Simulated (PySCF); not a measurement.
Consider trimethyl phosphate, `COP(=O)(OC)OC` (C3H9O4P). Coordinates in Å; atoms count from 1 in this order:
```
C     2.1605   -1.0898   -0.4374
O     1.1439   -0.5871   -1.2859
P    -0.0918    0.2419   -0.7121
O    -1.0539    0.6854   -1.7341
O    -0.7303   -0.6763    0.4544
C    -1.8739   -1.4678    0.1763
O     0.6576    1.3627    0.1544
C    -0.1091    2.3668    0.7966
H     2.7793   -1.7670   -1.0400
H     1.7278   -1.6459    0.4093
H     2.7833   -0.2696   -0.0493
H    -2.3777   -1.6656    1.1319
H    -2.5568   -0.9380   -0.5044
H    -1.5834   -2.4267   -0.2821
H    -0.8656    2.7779    0.1100
H     0.5809    3.1653    1.0979
H    -0.6096    1.9597    1.6896
```

Computed at ωB97X-D3(BJ)/ma-def2-TZVP // PBE0-D3(BJ)/def2-SVP with PySCF (density fitting, grid level 2). The prefix ma- adds one diffuse s and one diffuse p function on all atoms but H. Zero-point and thermal terms (298.15 K, 1 bar) come from unscaled PBE0-D3(BJ)/def2-SVP harmonic frequencies, with soft modes damped to free rotors in the entropy.

(1) What are the vertical and the adiabatic ionisation energy for forming the radical cation?

(2) Where does the unpaired spin of the relaxed radical cation sit?

(3) What oxidation potential follows in dichloromethane (IEF-PCM), given that Fc+/Fc comes at 4.70 V absolute with this functional and basis?

(4) How far is −ε(HOMO) from the vertical value by ΔSCF?

Results:

(1) 10.91 eV vertical and 9.77 eV adiabatic, the latter with zero-point energy.

(2) O4 (oxygen on the pnictogen) 0.87, O5 (ether oxygen) 0.13 (intrinsic atomic orbital populations).

(3) In the gas phase ΔG of oxidation is 9.707 eV, and solvation is -31.1 kJ/mol for the parent and -193.7 kJ/mol for the product, so the absolute potential is 8.02 V, or 3.32 V against Fc+/Fc. Fc+/Fc in dichloromethane, 4.70 V, is ωB97X-D3(BJ)/ma-def2-TZVP on PBE0-D3(BJ)/def2-SVP structures with GFN2-xTB thermal terms. Benchmark calculations put it near 5.0 V in acetonitrile and DMSO, so it is about 0.3 V low, and the value against it can read up to that much too high. The solvent is electrostatics only, on gas-phase structures; the absolute scale refers to an electron at rest in vacuum.

(4) −ε(HOMO) = 11.05 eV, which is 0.14 eV above the ΔSCF value.

The PySCF run behind this (17 atoms in its input) needed 66 min of wall time on one thread of Intel Xeon Platinum 8488C, with a peak memory of 1.7 GiB. The host was shared with other jobs, which can slow a run.
